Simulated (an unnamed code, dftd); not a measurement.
System: C$_{3}$H$_{7}$Cl, charge 0, singlet. C3H7Cl (2-chloropropane, SMILES CC(C)Cl).
B3LYP-D3(BJ)/def2-TZVP minimum from the unnamed code:
```xyz
11

C     -1.0110    -1.3096    -0.1163
C      0.0266    -0.2759    -0.5061
C      1.4538    -0.7411    -0.2964
Cl    -0.2545     1.2498     0.4621
H     -0.9023    -1.5876     0.9329
H     -0.8774    -2.2069    -0.7262
H     -2.0213    -0.9336    -0.2716
H     -0.1216     0.0401    -1.5375
H      1.6232    -1.0052     0.7483
H      1.6417    -1.6259    -0.9103
H      2.1671     0.0324    -0.5778
```
Charge 0, spin multiplicity 1.

Property: enthalpy of formation at 298 K (by atomisation, with harmonic B3LYP-D3(BJ) thermal terms and the atoms' measured values of the G2/97 table; no spin-orbit terms), in kcal/mol. Radicals and triplets start from unrestricted determinants; spin-orbit coupling is neglected. Correlated methods leave the cores frozen. Rows without X2C or -DK are non-relativistic. CBS(X,Y): correlation extrapolated as X^-3, Hartree-Fock from the larger set. A bracket is a step between two methods taken in the basis named. The functionals are non-relativistic, so their misses hold any scalar relativity. Double hybrids freeze cores in their MP2 part. 'core' is core correlation in cc-pwCVTZ (1s frozen past Ne), 'X2C' scalar relativity in cc-pVTZ-DK, both at CCSD(T). For partners of very few electrons the exact lower level stands in for a higher one.

Measured: -34.6 kcal/mol, -144.9 kJ/mol (CRC Handbook, as tabulated in the package chemicals); atomic spin-orbit terms, which the calculations lack, would raise the computed values.

| level | program | enthalpy of formation at 298 K (kcal/mol) | error against that value |
|---|---|---|---|
| PBE-D3(BJ)/def2-TZVPD | unnamed code + dftd3 | -51.5 | -16.9 |
| PBE0/def2-TZVPD | unnamed code | -36.4 | -1.8 |
| B2GP-PLYP-D3(BJ)/def2-TZVPD | unnamed code + dftd3 | -22.6 | 12.0 |
| CCSD/cc-pV(D+d)Z | unnamed code | 39.8 | 74.4 |
| CCSDT(Q)/cc-pV(D+d)Z | unnamed code | 30.9 | 65.5 |
| CCSD(T)/CBS(cc-pV(T+d)Z,cc-pV(Q+d)Z) + [CCSDT(Q) - CCSD(T)]/cc-pV(D+d)Z + core + X2C | unnamed code | -37.3 | -2.7 |

The highest level lies 2.7 kcal/mol below the tabulated value, which was not checked at its source. The missing atomic spin-orbit terms account for part of this; the basis extrapolation, other missing terms or a fault of the table may also contribute.
